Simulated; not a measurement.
Values are calculated unless marked as measured or tabulated.
All-electron atom: As2+ in [Ar] 3d10 4s1.75 4p1 5p0.25 (fractional occupations, a model configuration). Code: a radial shooting solver on a logarithmic mesh with Libxc functionals. Model: Dirac Kohn-Sham, PBE, spin-unpolarised, spherical densities, finite nucleus; open shells fill j = l - 1/2 first; Fermi nuclear charge, rms radius 4.0968 fm.

X-ray form factor f0, the Fourier transform of the density (f0(0) = 31):

sin(theta)/lambda (1/angstrom)  f0 (electrons)
0.05                                    30.513
0.1                                     29.342
0.15                                    27.848
0.2                                     26.186
0.25                                    24.478
0.3                                     22.814
0.4                                     19.721
0.5                                     16.946
0.6                                     14.503
0.8                                     10.752
1                                        8.422
1.25                                     6.827
1.5                                      5.921
2                                        4.614

The run behind this took 0.15 s (wall time) on one thread (processor not recorded).
